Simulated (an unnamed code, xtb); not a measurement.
## Two isomers of BGeH5Te

Structure X: `B[Te][GeH3]`, a singlet. Structure Y: `[BH2-]1[GeH2][TeH+]1`, a singlet. Both are isolated molecules in the gas phase, relaxed with PBE-D3(BJ)/def2-SVP; the shapes shown needn't be the lowest conformers.

X (Å):

```xyz
8

B    -2.0008   -0.3183    2.9946
Ge    0.0112    2.1888    1.5040
Te   -2.4380    1.5621    2.1161
H    -0.8601   -0.7236    3.0547
H    -2.9532   -0.9385    3.4193
H     0.1160    2.3966   -0.0290
H     0.9217    1.0249    1.9640
H     0.3958    3.5064    2.2253
```

Y (Å):

```tsv
atom	x (Å)	y (Å)	z (Å)
B	0.6911	1.1010	-0.2808
Ge	-0.2333	-0.6316	0.2635
Te	-1.6238	1.6564	-0.2797
H	-0.7206	-0.9955	1.6956
H	-0.8522	-1.6501	-0.7366
H	-1.6908	2.0302	1.3598
H	1.0290	1.1320	-1.4490
H	1.2719	1.7320	0.5773
```

Runs give these differences E(Y) − E(X): GFN2-xTB +0.223 eV; HF/STO-3G +1.873 eV (at GFN2-xTB geometries); r2SCAN-D4/def2-SVP +0.454 eV (at GFN2-xTB geometries).

Problem. Estimate E(Y) − E(X) at the level CCSD(T)/def2-TZVP.

Solution. Calculated at CCSD(T)/def2-TZVP: E(Y) − E(X) = +0.471 eV, so structure X lies lower.

How the difference moves with the method:

```
              level             geometry  E(Y) − E(X) (eV)  departure from the last row (eV)  job, with rough time for the two
           GFN2-xTB             GFN2-xTB              +0.223                            −0.247                      optimisation
          HF/STO-3G             GFN2-xTB              +1.873                            +1.402               single point, 1.3 s
 r2SCAN-D4/def2-SVP             GFN2-xTB              +0.454                            −0.017                 single point, 3 s
PBE-D3(BJ)/def2-SVP  PBE-D3(BJ)/def2-SVP              +0.240                            −0.231                optimisation, 67 s
       HF/def2-TZVP  PBE-D3(BJ)/def2-SVP              +0.954                            +0.483           part of the CCSD(T) run
      MP2/def2-TZVP  PBE-D3(BJ)/def2-SVP              +0.444                            −0.026           part of the CCSD(T) run
  CCSD(T)/def2-TZVP  PBE-D3(BJ)/def2-SVP              +0.471                                               single point, 2.1 min
```

As drawn, Y has 1 B–Ge, 1 Te–H in place of 1 Ge–H. Structure X has no ring, Y a 3-membered ring.

The levels shown agree on the order. The largest departure from CCSD(T)/def2-TZVP is that of HF/STO-3G, 1.402 eV.

With harmonic frequencies from PBE-D3(BJ)/def2-SVP (ideal gas, rigid rotor, one conformer each, 298.15 K, 1 atm): on the last row, ΔE + ΔZPE = +0.457 eV. A mode under 50 cm⁻¹ makes harmonic enthalpies and free energies unreliable, so none is given.

The correlated steps freeze 14 core orbitals; the filled d shell of Ge and Te is correlated, in a basis made for valence electrons. Atoms past krypton carry core potentials in the def2 sets, other sets are all-electron and non-relativistic, and no spin–orbit term is included. Programs: unnamed code, xtb 6.7.1; the last row on 2 threads of Intel(R) Xeon(R) Processor @ 2.70GHz on a shared host.
